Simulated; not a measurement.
The numbers below are computed, except where a source is named.
Br XXXI, configuration [He] 2s2 2p1. Level of theory: Dirac Kohn-Sham, RPBE, spin-unpolarised, spherical densities, finite nucleus; open shells fill j = l - 1/2 first; Fermi nuclear charge, rms radius 4.1629 fm (a radial shooting solver on a logarithmic mesh with Libxc functionals).

Normalised radial functions P(r) = r R(r) (large component), r in bohr:

r           2s1/2   2p1/2    3s1/2
0.003079   0.4195  0.0195   0.2216
0.00424    0.5477  0.0328   0.2892
0.005886   0.7071  0.0566   0.3731
0.008106   0.8853  0.0967   0.4666
0.01125    1.0745  0.1673   0.5649
0.01562    1.2332  0.2863   0.6453
0.02151    1.2955  0.4741   0.6712
0.02986    1.1690  0.7692   0.5905
0.04113    0.7547  1.1758   0.3494
0.05709   -0.0311  1.6940  -0.0930
0.07862   -1.0669  2.1993  -0.6421
0.1091    -2.0761  2.5124  -1.0665
0.1515    -2.5235  2.3751  -0.9330
0.2086    -2.1216  1.7445  -0.0263
0.2896    -1.1677  0.8893   1.2533
0.3989    -0.3887  0.2858   1.8160
0.5537    -0.0615  0.0450   1.2384
0.7625    -0.0040  0.0030   0.4110
1.059     -0.0001  0.0000   0.0526

2s1/2: eigenvalue -3542.5 eV, 1 radial node at r = 0.0565 bohr, <r> = 0.177 bohr, 90 % of the charge inside 0.271 bohr. 2p1/2: eigenvalue -3446.8 eV, 0 radial nodes, <r> = 0.149 bohr, 90 % of the charge inside 0.241 bohr. 3s1/2 (empty): eigenvalue -1501.6 eV, 2 radial nodes at r = 0.0538, 0.210 bohr, <r> = 0.411 bohr, 90 % of the charge inside 0.593 bohr.

Cost: the run behind this took 0.06 s (wall time) on one thread (processor not recorded).
